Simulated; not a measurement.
`F/C(Cl)=C\C(F)F` + H₂ → `F/C=C/C(F)F` + HCl at 700 K and 1 bar (hydrogenolysis of a C–Cl bond).

Isolated molecules relaxed with PBE0-D4/def2-TZVP; ΔE leaves out vibrations. CBS: MP2 limit from def2 TZ/QZ plus the TZ coupled-cluster correction, frozen cores. This one scheme is used for every species. Double bonds are as drawn, so ΔE can hold a change between cis and trans. One conformer a species, not always the lowest.

```tsv
species	CCSD(T)/CBS energy (Eh)	H − E (kJ/mol)	S (J/(mol·K))
`F/C(Cl)=C\C(F)F`	-874.47324	202.8	465.6
H₂	-1.17544	46.8	155.3
`F/C=C/C(F)F`	-415.29931	219.2	421.9
HCl	-460.38127	38.4	211.8
```

H − E and S are ideal-gas, rigid-rotor, harmonic terms from PBE0-D4/def2-TZVP, for one conformer and one mirror image of each species. For small species the MP2-based limit differs from directly extrapolated CCSD(T) by up to some mEh (0.8 for H₂); such offsets cancel only in part. 1 Eh = 2625.50 kJ/mol, R = 8.31446 J/(mol·K).

**Question.** By hand: ΔE, ΔH, ΔS and ΔG.

**Answer.** ΔE = (-415.29931) + (-460.38127) − (-874.47324) − (-1.17544) = -0.03190 Eh = -83.8 kJ/mol. Δ(H − E) = 219.2 + 38.4 − 202.8 − 46.8 = 8.0, so ΔH = -75.8 kJ/mol. ΔS = 421.9 + 211.8 − 465.6 − 155.3 = 12.8 J/(mol·K). ΔG = -75.8 − 700 × (12.8)/1000 = -84.8 kJ/mol.

**Question.** By hand: the equilibrium constant, and the temperature at which ΔG would vanish if ΔH and ΔS stayed fixed.

**Answer.** log₁₀ K = −ΔG/(RT ln 10) = 6.3. ΔH and −TΔS have one sign here, so there is no such temperature.

The number of gas molecules stays the same, so ΔS is small and ΔH decides. A doubt of 5 kJ/mol in ΔE shifts log₁₀ K by 0.4 here. Other conformers and mirror images would add mixing entropy, several J/(mol·K) or more a flexible species. Modes under 60 cm⁻¹, often nearly free rotors, make the harmonic entropy too high. These are equilibria of isolated gas molecules and say nothing of rates. Largest T1 diagnostic: 0.012 (customary marks: 0.02 for closed shells, 0.045 for open ones).

ΔS is within the doubt of such terms, so its sign, and with it that verdict, could turn.

Wall-clock times of runs on species here (2 to 9 atoms): PBE0-D4/def2-TZVP relaxation (4 runs), 0.15 to 31 s each; PBE0-D4/def2-TZVP vibrational analysis (4 runs), 0.15 s to 2.5 min each. They ran on 2 to 4 threads of Arm Neoverse V2 (where recorded). Some hosts were shared, so the times are rough. The program was a development build.
